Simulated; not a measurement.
Reaction (formal exchange of groups at the Al–C bond): `[CH3][Al]([OH])[C](=N)Cl` + `[AlH3]` → `[CH3][Al]([OH])[AlH2]` + `N=CCl`

Calculated with an electronic-structure code (gas phase, PBE0-D4/def2-TZVP geometries, no zero-point term in ΔE). CBS: MP2 limit from def2 TZ/QZ plus the TZ coupled-cluster correction, frozen cores. This one scheme is used for every species. Functionals use def2-TZVPP. Each species was taken in one conformer, which may not be the lowest.

`[CH3][Al]([OH])[C](=N)Cl`:

Z-matrix (Å, degrees):
```
C
Al 1 1.930
H 1 1.094 2 110.9
H 1 1.094 2 110.9 3 -118.1
H 1 1.092 2 111.8 3 121.0
O 2 1.691 1 122.7 3 -120.6
C 2 1.988 1 123.2 3 59.4
H 6 0.958 2 120.3 1 180.0
N 7 1.251 2 122.4 1 180.0
Cl 7 1.805 2 116.0 1 -0.0
H 9 1.022 7 115.1 2 180.0
```

`[AlH3]`:

```xyz
4

Al    0.000    0.000    0.000
H    -1.467   -0.602   -0.023
H     0.377    1.131    1.046
H     1.090   -0.528   -1.024
```

`[CH3][Al]([OH])[AlH2]`:

Cartesian coordinates in Å:
```
C 1.717 -0.670 -0.430
Al -0.197 -0.331 -0.268
O -1.189 -1.402 -1.154
Al -1.272 1.568 1.152
H 1.918 -1.518 -1.090
H 2.244 0.203 -0.828
H 2.166 -0.886 0.545
H -2.143 -1.353 -1.170
H -1.609 3.008 0.546
H -1.636 1.382 2.697
```

`N=CCl`:

Cartesian coordinates in Å:
```
N -0.218 -0.462 0.850
C 0.024 0.189 -0.186
Cl -0.387 1.864 -0.302
H 0.089 -1.428 0.744
H 0.493 -0.163 -1.106
```

```json
{"species": "`[CH3][Al]([OH])[C](=N)Cl`", "r2SCAN energy (Eh)": "-911.83246"}
{"species": "`[AlH3]`", "r2SCAN energy (Eh)": "-244.16791"}
{"species": "`[CH3][Al]([OH])[AlH2]`", "r2SCAN energy (Eh)": "-601.78284"}
{"species": "`N=CCl`", "r2SCAN energy (Eh)": "-554.20584"}
```

(1) Work out ΔE.

(2) What do rigid-rotor, harmonic-oscillator terms from PBE0-D4/def2-TZVP frequencies (298.15 K, 1 bar) make of the CCSD(T)/CBS value? (An estimate is asked.)

Largest T1 diagnostic among the species: 0.013.

## Answers

(1) ΔE = (-601.78284) + (-554.20584) − (-911.83246) − (-244.16791) = 0.01169 Eh = +0.32 eV. CCSD(T)/CBS gives +0.30 eV.

(2) The program gave: ΔZPE = +0.12 eV, ΔH = +0.41 eV, ΔS = 29 J/(mol·K), ΔG = +0.32 eV. Modes under 50 cm⁻¹ make the entropy rough.

Leaving LDA and LC-ωPBE aside and taking each functional with its dispersion term where it has one, the values, not all of them listed here, spread over 0.25 eV, from HSE06-D4 to B97M-V. From r2SCAN to r2SCAN0 (25 % exact exchange), in def2-TZVPP and without D4, ΔE moves by −0.04 eV.

Wall times of runs on species here (4 to 11 atoms): HSE06-D4/def2-TZVPP single point, 0.4 s on 2 threads; PBE0-D4/def2-TZVPP single point (4 runs), 0.35 to 4.3 s each on 2 to 4 threads; LC-wPBE/def2-TZVPP single point (3 runs), 1.2 to 3.7 s each on 2 to 4 threads; CCSD(T)/def2-TZVPP single point (4 runs), 0.85 s to 5.1 min each on 2 to 4 threads; PBE0-D4/def2-TZVP relaxation (4 runs), 1.1 s to 3.6 min each on 2 to 4 threads; PBE0-D4/def2-TZVP vibrational analysis (4 runs), 6 s to 3.8 min each on 2 to 4 threads. The processor was Arm Neoverse V1 (where recorded). Some hosts were shared, so the times are rough. The program was a development build.
